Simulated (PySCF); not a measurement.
A mixed set of molecules. Method: PySCF 2.14.0, density-fitted response routines, TDDFT CAM-B3LYP/def2-SVPD, vertical, gas phase, core orbitals frozen in the response. Geometries: GFN2-xTB; one conformer of each isolated species. Triplets are in the Tamm–Dancoff approximation. 'Strongest' means the level of largest summed f among the lowest 8 singlets; it needn't be the same kind of state in each.

Problem. Rank by computed LUMO energy, lowest first.
A. `C=C(C#N)[C@H](F)C(F)(F)F`
B. `Cc1nnnc(Cl)c1C`
C. `C#C/C=C/C(F)=C(F)F`
D. `C=CC(=C)/C=N/[SiH3]`
E. `[H]/N=C\[C@@H]1[SiH2]CC=C1`
F. `CCOC(=O)[SiH2]F`

Solution. A (-1.14 eV), C (-0.92 eV), B (-0.75 eV), D (-0.60 eV), F (-0.17 eV), E (1.02 eV).

| SMILES | LUMO (eV) | T1 (eV) | α (au) | f (strongest) | S1 (eV) | S1 mainly |
| --- | --- | --- | --- | --- | --- | --- |
| C=C(C#N)[C@H](F)C(F)(F)F | -1.14 | 3.72 | 65.8 | 0.27 | 6.36 | H→L (90%) |
| C#C/C=C/C(F)=C(F)F | -0.92 | 2.63 | 85.8 | 0.79 | 4.90 | H→L (94%) |
| Cc1nnnc(Cl)c1C | -0.75 | 2.76 | 91.0 | 0.45 | 3.72 | H→L (98%) |
| C=CC(=C)/C=N/[SiH3] | -0.60 | 2.99 | 100.6 | 0.46 | 3.72 | H-1→L (58%) |
| CCOC(=O)[SiH2]F | -0.17 | 4.23 | 68.7 | 0.16 | 4.88 | H→L (88%) |
| [H]/N=C\[C@H]1C=CC[SiH2]1 | 1.02 | 4.50 | 87.2 | 0.06 | 5.33 | H→L+2 (40%) |

H and L stand for HOMO and LUMO.

- `C=C(C#N)[C@H](F)C(F)(F)F`: Löwdin shares by element: HOMO carbon 67% or more, nitrogen 21%; LUMO carbon 68% or more, nitrogen 13% (atoms not listed hold the other 19%).
- `C#C/C=C/C(F)=C(F)F`: Löwdin shares by element: HOMO carbon 60% or more (atoms not listed hold the other 40%); LUMO carbon 67% or more (atoms not listed hold the other 33%).
- `Cc1nnnc(Cl)c1C`: Löwdin shares by element: HOMO nitrogen 86%, carbon 6% or more; LUMO nitrogen 51%, carbon 21% or more (atoms not listed hold the other 29%).
- `C=CC(=C)/C=N/[SiH3]`: Löwdin shares by element: HOMO carbon 49% or more, nitrogen 18% (atoms not listed hold the other 33%); LUMO carbon 58% or more, nitrogen 17% (atoms not listed hold the other 26%).
- `CCOC(=O)[SiH2]F`: Löwdin shares by element: HOMO oxygen 62%, carbon 14% or more, silicon 11%; LUMO oxygen 29%, silicon 26%, carbon 25% or more (atoms not listed hold the other 20%).
- `[H]/N=C\[C@H]1C=CC[SiH2]1`: Löwdin shares by element: HOMO nitrogen 48%, carbon 25% or more, hydrogen 8% or more (atoms not listed hold the other 19%); LUMO carbon 32% or more, silicon 20% (atoms not listed hold the other 49%).

Timing: 6 timed runs behind this (TDDFT CAM-B3LYP/def2-SVPD; inputs of 12 to 16 atoms) needed 37 s to 2.5 min of wall time each (median 53 s), on one thread of various Arm Neoverse processors (where recorded). Some hosts were shared with other jobs, which can slow a run.
